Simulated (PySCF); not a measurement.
Species: Al(CNMe)F3, C₂H₃AlF₃N.
Bonds: Al1–C2, Al1–F8, Al1–F9, Al1–F10, C2–N3, N3–C4. Hydrogens: H5, H6, H7 on C4.

Method used: PBE0-D3(BJ)/def2-SVP geometry optimisation, gas phase in PySCF 2.14.0.

**Question.** Give the optimised bond lengths and angles.

**Answer.** 
```csv
bond,length (Å)
Al1–C2,2.087
"Al1–F8, Al1–F9, Al1–F10",1.666
C2–N3,1.156
N3–C4,1.408
"C4–H5, C4–H6, C4–H7",1.099
```

Bonds in one row agree within 0.01 Å and their mean is given. A selection of angles:
```csv
angle,degrees
C2–Al1–F8,101.0
C2–Al1–F9,99.9
F8–Al1–F9,116.7
Al1–C2–N3,178.7
C2–N3–C4,179.8
N3–C4–H5,109.4
H5–C4–H6,109.5
```

The 2 C–N bonds span 1.156 Å (C2–N3) to 1.408 Å (N3–C4), a spread of 0.252 Å. Al1 (aluminium bonded to C and 3 F) is distorted tetrahedral (angles from 99.9° to 117.1°). All 3 Al–F bonds measure 1.666 to 1.667 Å.

No PBE0-D3(BJ)/def2-SVP frequencies stand behind this structure, so it isn't proved a minimum.

Cost: the PBE0-D3(BJ)/def2-SVP geometry optimisation behind this (10 atoms in its input) needed 35 s on one thread of Arm Neoverse V1, with a peak memory of 0.48 GiB. The host was shared with other jobs, which can slow a run.
